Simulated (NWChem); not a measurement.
```json
[
 {"": "A", "SMILES": "N#CCC[SiH3]", "formula": "C3H7NSi", "geometry optimised at": "PBE0/def2-SVP"},
 {"": "B", "SMILES": "[OH][Al]([OH])[O][SiH2]Cl", "formula": "AlSiH4O3Cl", "geometry optimised at": "PBE0/def2-SVP"},
 {"": "C", "SMILES": "[Ag][I]", "formula": "AgI", "geometry optimised at": "PBE0-D3(BJ)/def2-TZVP"},
 {"": "D", "SMILES": "[O]=[W]([CH3])(=[S])[F]", "formula": "CH3FOSW", "geometry optimised at": "PBE0/def2-SVP"}
]
```

Q: Rank by dipole moment, lowest first, as NWChem gives it at revPBE/def2-SVP; def2 core potentials past Kr. Flexible species stand in one conformer each, which need not be the lowest.

A: B (2.08 D), D (2.62 D), A (3.71 D), C (4.17 D)
